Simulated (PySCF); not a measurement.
A series of related compounds: SMILES S=[PH2]c1ccsc1, C₄H₅PS₂; `C[P@@H](=S)c1ccsc1`, C₅H₇PS₂; `OC[P@@H](=S)c1ccsc1`, C₅H₇OPS₂; SMILES C/C=C\[P@@H](=S)c1ccsc1, C₇H₉PS₂; `COC[P@@H](=S)c1ccsc1`, C₆H₉OPS₂; `CCC[P@@H](=S)c1ccsc1`, C₇H₁₁PS₂; SMILES C#CC[P@@H](=S)c1ccsc1, C₇H₇PS₂; SMILES N#CCC[P@@H](=S)c1ccsc1, C₇H₈NPS₂.

In vacuum, one conformer, one averaged value for each set of equivalent atoms, non-relativistic. Shieldings: GIAO PBE0/pcSseg-1; geometry: GFN2-xTB; PySCF 2.14.

Scale: $^{31}$P (318.38 ppm) vs H3PO4 (reference shieldings calculated alike).

Task: How does the $^{31}$P shift change along the series?

Result: 
```csv
compound,change,δ (ppm),HOMO–LUMO gap (eV)
S=[PH2]c1ccsc1,base,-58.4,5.55
C[P@@H](=S)c1ccsc1,H replaced by CH3,-23.9,5.59
OC[P@@H](=S)c1ccsc1,H replaced by CH2OH,-10.1,5.62
C/C=C\[P@@H](=S)c1ccsc1,H replaced by propenyl,-31.5,5.33
COC[P@@H](=S)c1ccsc1,H replaced by CH2OCH3,-12.0,5.72
CCC[P@@H](=S)c1ccsc1,H replaced by nPr,-13.3,5.55
C#CC[P@@H](=S)c1ccsc1,H replaced by propargyl,-7.6,5.59
N#CCC[P@@H](=S)c1ccsc1,H replaced by C2H4CN,-13.9,5.62
```

Time and hardware: 8 timed runs behind this (PBE0/pcSseg-1 NMR shielding; inputs of 12 to 21 atoms) took 21 s to 2.9 min of wall time each (median 94 s), on one thread of Arm Neoverse V1 (where recorded). Some hosts were shared with other jobs, which can slow a run.
